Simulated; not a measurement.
The same molecule with X = B, Al, Ga, In. PBE0-D4/def2-TZVP geometries, multiplicity 1. Each molecule was computed in one conformer, which needn't be the lowest.

Elements past krypton have def2 core potentials. Scalar relativity is left out up to krypton.

```json
{"X": "B", "molecule": "`O=C=NB(N=C=O)N=C=O`", "mean X–N bond length / Å": "1.424", "HOMO–LUMO gap (ωB97M-V/def2-TZVPP) / eV": "11.58", "HOMO energy (B3LYP/def2-TZVPP) / eV": "-8.90", "HOMO–LUMO gap (PBE/def2-TZVPP) / eV": "4.92"}
{"X": "Al", "molecule": "`O=C=[N][Al]([N]=C=O)[N]=C=O`", "mean X–N bond length / Å": "1.744", "HOMO–LUMO gap (ωB97M-V/def2-TZVPP) / eV": "11.27", "HOMO energy (B3LYP/def2-TZVPP) / eV": "-8.59", "HOMO–LUMO gap (PBE/def2-TZVPP) / eV": "5.11"}
{"X": "Ga", "molecule": "`O=C=[N][Ga]([N]=C=O)[N]=C=O`", "mean X–N bond length / Å": "1.806", "HOMO–LUMO gap (ωB97M-V/def2-TZVPP) / eV": "11.36", "HOMO energy (B3LYP/def2-TZVPP) / eV": "-8.91", "HOMO–LUMO gap (PBE/def2-TZVPP) / eV": "5.14"}
```

(1) Give the row for X = In, `O=C=[N][In]([N]=C=O)[N]=C=O`. (An estimate is asked.)

Answers

(1) The program gave:
| X | molecule | mean X–N bond length / Å | HOMO–LUMO gap (ωB97M-V/def2-TZVPP) / eV | HOMO energy (B3LYP/def2-TZVPP) / eV | HOMO–LUMO gap (PBE/def2-TZVPP) / eV |
| --- | --- | --- | --- | --- | --- |
| In | `O=C=[N][In]([N]=C=O)[N]=C=O` | 1.998 | 10.72 | -8.75 | 4.17 |

From B to In the mean X–N bond length rises at each step, by 0.574 Å in all; the HOMO–LUMO gap (ωB97M-V/def2-TZVPP) isn't monotonic: highest at B, lowest at In; the HOMO energy (B3LYP/def2-TZVPP) isn't monotonic: highest at Al, lowest at Ga; the HOMO–LUMO gap (PBE/def2-TZVPP) isn't monotonic: highest at Ga, lowest at In. Bonds lengthen as the atom grows down the group.

B3LYP here is the variant with VWN-RPA as its local correlation; programs differ in this.

Positive LUMOs are unbound, so they and the gaps depend on the basis.

Wall times of runs on species here (10 atoms): PBE0-D4/def2-TZVPP single point (4 runs), 1.7 to 19 s each; B97M-V/def2-TZVPP single point (4 runs), 2.3 to 20 s each; wB97M-V/def2-TZVPP single point (4 runs), 3.2 to 12 s each; PBE0-D4/def2-TZVP relaxation (4 runs), 14 to 58 s each; PBE0-D4/def2-TZVP vibrational analysis (3 runs), 84 s to 3.5 min each. They ran on one NVIDIA H100 GPU, with 2 threads of AMD EPYC 7R13. The hosts and some GPUs were shared with other jobs. The program was a development build.
